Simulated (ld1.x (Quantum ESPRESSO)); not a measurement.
## indium (In): ultrasoft pseudisation with LDA (PZ), fully relativistic reference atom.

- Element: In
- Generator: ld1.x (Quantum ESPRESSO) 7.5
- Type: ultrasoft
- Functional: LDA (PZ)
- Relativity: fully relativistic
- Frozen core: [Kr]
- Valence charge: 13
- Reference configuration: 4d10 5s1.5 5p1.5
- Partial waves: 5s (bound): rcut 2.00, rcutus 2.35 bohr; 5s channel at 0.1 Ry: rcut 2.00, rcutus 2.35 bohr; 5p (bound): rcut 2.25, rcutus 3.05 bohr; 5p channel at 4.25 Ry: rcut 2.25, rcutus 3.05 bohr; 4d (bound): rcut 1.45, rcutus 2.00 bohr; 4d channel at 0.1 Ry: rcut 1.45, rcutus 2.00 bohr
- Local potential: all-electron potential smoothed inside 2.84 bohr (lloc = -2)
- Core correction: none
- Augmentation charge: built from norm-conserving waves at rcut, not smoothed further

Open shells are filled in proportion to 2j + 1 (rel_dist='average').

Question: Is the overlap operator S = 1 + Σ q|β⟩⟨β| positive definite (Bessel basis up to 400 Ry)?

Answer: Yes: its lowest eigenvalue is 0.03 (p3/2 channel).

Its largest configuration-test error is -497 meV (4d10 5s2 5p0). Test run stopped at test 3 of 7 (negative rho).

A Bessel basis up to 400 Ry misses an occupied level by 0.22 Ry, so cutoffs and ghosts were not judged. The potential misses its own reference levels by up to 1.0 eV.

The calculation behind this took 1.4 s of wall time on one thread (processor not recorded).
